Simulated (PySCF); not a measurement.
B3LYP has the VWN-RPA correlation part, as in Gaussian. Excitations are Tamm–Dancoff values on a coarser integration grid. The basis has no diffuse functions, so Rydberg states are missing or too high.

Cartesian coordinates (Å):
SMILES: C1[CH](C1)[AlH2]
```xyz
11

Al     1.8309    -0.4471     0.0931
C      0.1089     0.0639    -0.6071
C     -0.8328     0.9331     0.2307
C     -1.1723    -0.4962     0.0157
H      1.9353    -0.7116     1.6524
H      3.1050    -0.6010    -0.8340
H      0.0188     0.2460    -1.6734
H     -1.4114     1.6817    -0.2944
H     -0.5118     1.2393     1.2188
H     -1.0852    -1.1744     0.8557
H     -1.9855    -0.7338    -0.6576
```
Charge 0, spin multiplicity 1.

Predict the total energy, HOMO, LUMO, S1 excitation (TDA), HOMO–LUMO gap, S1 oscillator strength, T1 excitation (TDA) and S1–T1 gap (TDA) from B3LYP-D3(BJ)/def2-TZVP (PySCF).


```
Quantity                      Result
----------------------  ------------
total energy            -361.0003 Ha
HOMO                        -7.42 eV
LUMO                        -1.46 eV
S1 excitation (TDA)          4.89 eV
HOMO–LUMO gap                5.96 eV
S1 oscillator strength         0.001
T1 excitation (TDA)          4.62 eV
S1–T1 gap (TDA)              0.27 eV
```
